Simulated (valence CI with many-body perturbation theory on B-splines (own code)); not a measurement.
# Level structure of Rg CVI

Method: valence CI with perturbative core correlation (CI+MBPT): four valence electrons over a frozen Dirac-Fock core [He], a basis of 9 s, 9 p, 8 d, 6 f, 3 g, 1 h functions for each j, with the one-electron correlation potential Σ1, the two-electron term Σ2, the three-electron term Σ3, Breit, model QED; selected CI, second order for the rest, scaled by the run's own slope (own B-spline code, finite nucleus).

No measured spectrum was set against this ion. As an estimate, large intervals hold to a few tenths of a per cent, small ones and those within an open d or f shell to about a per cent. The start configuration was taken from a lighter ion of the sequence.

Levels 1 to 39 of 39, with energies above the lowest level, (2s^2 2p1/2^2) J=0. "Leading %" is the weight of the configuration and term that name the level; weights of strongly mixed levels are sums over their largest components and can fall short, so below about 35 % the name and the second component can differ from the true leading terms, or belong to a minority configuration. In the jj column 3d3/2^4 stands for four electrons in 3d with j = 3/2. Lifetimes count E1, E2, E3, M1 and M2 decay at the calculated energies, and are blank where another channel may lead or the interval is too uncertain; long ones can be off by a factor of two.

```tsv
No.	Configuration	Term	J	E (Ry)	Leading %	Lifetime	Leading jj
1	2s2 2p2	3P	0	0.0	67		2s^2 2p1/2^2 (100 %)
2	2s2 2p2	3P	1	783.9	100	162 fs	2s^2 2p1/2 2p3/2 (100 %)
3	2s2 2p2	1D	2	784.6	66	4.65 ps	2s^2 2p1/2 2p3/2 (100 %)
4	2s 2p3	3P°	2	824.1	50	8.52 ps	2s 2p1/2^2 2p3/2 (100 %)
5	2s 2p3	1P°	1	836.2	33	895 as	2s 2p1/2^2 2p3/2 (100 %)
6	2s2 2p2	3P	2	1577.7	66	47.4 fs	2s^2 2p3/2^2 (99 %)
7	2s2 2p2	1S	0	1586.4	66	46.1 fs	2s^2 2p3/2^2 (99 %)
8	2s 2p3	5S°	2	1606.8	51	3.53 fs	2s 2p1/2 2p3/2^2 (100 %)
9	2s 2p3	3D°	3	1609.5	100	3.74 fs	2s 2p1/2 2p3/2^2 (100 %)
10	2s 2p3	3P°	0	1621.0	100	1.17 fs	2s 2p1/2 2p3/2^2 (100 %)
11	2s 2p3	1D°	2	1623.4	74	596 as	2s 2p1/2 2p3/2^2 (100 %)
12	2s 2p3	3S°	1	1623.7	52	606 as	2s 2p1/2 2p3/2^2 (100 %)
13	2s 2p3	3P°	1	1624.0	62	1.07 fs	2s 2p1/2 2p3/2^2 (100 %)
14	2p4	3P	2	1666.2	66	608 as	2p1/2^2 2p3/2^2 (99 %)
15	2p4	1S	0	1675.1	66	588 as	2p1/2^2 2p3/2^2 (99 %)
16	2s2 2p 3s	3P°	0	2182.8	100	470 as	2s^2 2p1/2 3s (100 %)
17	2s2 2p 3s	3P°	1	2182.9	67	412 as	2s^2 2p1/2 3s (100 %)
18	2s2 2p 3p	3D	1	2193.3	74	29.1 fs	2s^2 2p1/2 3p1/2 (100 %)
19	2s2 2p 3p	3P	0	2202.1	66	13.0 fs	2s^2 2p1/2 3p1/2 (98 %)
20	2s 2p2 3s	5P	1	2221.0	38	468 as	2s 2p1/2^2 3s (100 %)
21	2s 2p2 3s	3P	0	2227.5	66	494 as	2s 2p1/2^2 3s (98 %)
22	2s 2p2 3p	3P°	1	2233.1	33	267 as	2s 2p1/2^2 3p1/2 (100 %)
23	2s 2p2 3p	3P°	0	2233.8	55	23.8 fs	2s 2p1/2^2 3p1/2 (100 %)
24	2s 2p3	3P°	2	2410.0	50	1.18 fs	2s 2p3/2^3 (100 %)
25	2s 2p3	1P°	1	2422.0	34	498 as	2s 2p3/2^3 (100 %)
26	2s2 2p 3p	3D	2	2428.5	50	5.81 fs	2s^2 2p1/2 3p3/2 (100 %)
27	2s2 2p 3p	3P	1	2428.8	50	6.24 fs	2s^2 2p1/2 3p3/2 (100 %)
28	2s2 2p 3d	3F°	2	2436.4	75	673 as	2s^2 2p1/2 3d3/2 (100 %)
29	2s2 2p 3d	3D°	1	2438.3	50	73.3 as	2s^2 2p1/2 3d3/2 (100 %)
30	2p4	3P	1	2456.6	100	396 as	2p1/2 2p3/2^3 (100 %)
31	2p4	1D	2	2457.2	67	400 as	2p1/2 2p3/2^3 (100 %)
32	2s 2p2 3p	3P°	2	2466.8	38	5.33 fs	2s 2p1/2^2 3p3/2 (100 %)
33	2s 2p2 3p	3D°	1	2468.1	28	655 as	2s 2p1/2^2 3p3/2 (100 %)
34	2s 2p2 3d	3D	1	2475.0	49	701 as	2s 2p1/2^2 3d3/2 (100 %)
35	2s 2p2 3d	3D	2	2475.0	30	610 as	2s 2p1/2^2 3d3/2 (100 %)
36	2s2 2p 3d	3F°	3	2485.0	45	122 as	2s^2 2p1/2 3d5/2 (100 %)
37	2s2 2p 3d	3P°	2	2485.0	48	122 as	2s^2 2p1/2 3d5/2 (100 %)
38	2s 2p2 3d	3D	3	2522.3	40	123 as	2s 2p1/2^2 3d5/2 (100 %)
39	2s 2p2 3d	3D	2	2524.1	27	120 as	2s 2p1/2^2 3d5/2 (100 %)
```

The ionisation energy to 2s2 2p 2P°_1/2 of the next ion comes out as 51129 eV. All 39 levels together are meant to be complete up to 2555.5 Ry.

Run time: the run behind this took 15 s of wall time on one thread of Arm Neoverse V2. The host was shared with other jobs, which can slow a run.
